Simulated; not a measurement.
Sc, 21 electrons, occupied as [Ar] 3d1 4s2 (the NIST ground configuration). Calculated with a radial shooting solver on a logarithmic mesh with Libxc functionals: scalar-relativistic Kohn-Sham, LDA (Slater exchange, VWN5 correlation), spin-polarised, spherical densities, finite nucleus; open shells are filled with parallel spins first; Fermi nuclear charge, rms radius 3.5459 fm.

Unscreened Slater integrals over Kohn-Sham orbitals (hartree). They are taken over the spin-up orbitals.

\begin{tabular}{lr}
integral & value \\ \hline
F0(3d,3d) & 0.51828 \\
F2(3d,3d) & 0.22750 \\
F4(3d,3d) & 0.13934 \\
F0(3d,4s) & 0.30263 \\
G2(3d,4s) & 0.059440 \\
F0(3d,3p) & 0.61846 \\
F2(3d,3p) & 0.27652 \\
G1(3d,3p) & 0.34287 \\
G3(3d,3p) & 0.20330 \\
F0(3d,3s) & 0.63703 \\
G2(3d,3s) & 0.25324 \\
F0(4s,4s) & 0.24752 \\
F0(4s,3p) & 0.32011 \\
G1(4s,3p) & 0.019692 \\
F0(4s,3s) & 0.32224 \\
G0(4s,3s) & 0.013507 \\
F0(3p,3p) & 0.77293 \\
F2(3p,3p) & 0.38606 \\
F0(3p,3s) & 0.80298 \\
G1(3p,3s) & 0.53179 \\
F0(3s,3s) & 0.83675 \\
\end{tabular}

Derived for the open shells (J is the average intra-shell exchange parameter used in DFT+U). 3d: Racah B = F2/49 - 5 F4/441 = 0.003063 hartree, C = 35 F4/441 = 0.01106 hartree, C/B = 3.61, F4/F2 = 0.612, J = (F2 + F4)/14 = 0.02620 hartree.

Run time: the calculation behind this took 0.18 s (wall time) on one thread (processor not recorded).
